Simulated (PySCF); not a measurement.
Geometries of 2 isomers of [C7H7]+ (charge +1), from PBE0-D3(BJ)/def2-SVP geometry optimisation, gas phase (PySCF). One conformer each, no zero-point energy, no frequencies.

Question: Which isomer lies lower at this level?
A.
```xyz
14
angstrom
C     -1.348    0.877   -0.067
C     -1.525   -0.509   -0.047
C     -0.553   -1.510    0.004
C      0.837   -1.373    0.050
C      1.597   -0.202    0.054
C      1.155    1.123    0.014
C     -0.155    1.603   -0.040
H     -2.266    1.472   -0.109
H     -2.563   -0.855   -0.076
H     -0.929   -2.538    0.011
H      1.405   -2.308    0.087
H      2.682   -0.339    0.093
H      1.940    1.886    0.026
H     -0.262    2.692   -0.064
```
B.
```xyz
14
angstrom
C      2.283   -0.105    0.061
C      0.916   -0.045   -0.006
C      0.143   -1.254   -0.122
C     -1.228   -1.184   -0.189
C     -1.856    0.075   -0.143
C     -1.129    1.275   -0.029
C      0.243    1.227    0.039
H      2.890    0.803    0.148
H      2.813   -1.063    0.028
H      0.659   -2.216   -0.155
H     -1.830   -2.091   -0.277
H     -2.948    0.122   -0.197
H     -1.657    2.231    0.003
H      0.835    2.142    0.126
```

Answer: A. That is `C1=CC=C[CH+]C=C1`, 10.0 kcal/mol below the other.

| SMILES | atoms numbered as above | E (Eh) | relative (kcal/mol) | relative (kJ/mol) | dipole about centre of mass (D) |
| --- | --- | --- | --- | --- | --- |
| c1ccc[cH+]cc1 | [cH:1]1[cH:2][cH:3][cH:4][cH+:5][cH:6][cH:7]1 | -270.15658 | 0.0 | 0.0 | 0.00 |
| [CH2+]c1ccccc1 | [CH2+:1][c:2]1[cH:3][cH:4][cH:5][cH:6][cH:7]1 | -270.14069 | 10.0 | 41.7 | 1.82 |

Cost: of two timed runs behind this (PBE0-D3(BJ)/def2-SVP geometry optimisation; inputs of 14 atoms), the shorter took 19 s of wall time and the longer 34 s, on one thread (processor not recorded).
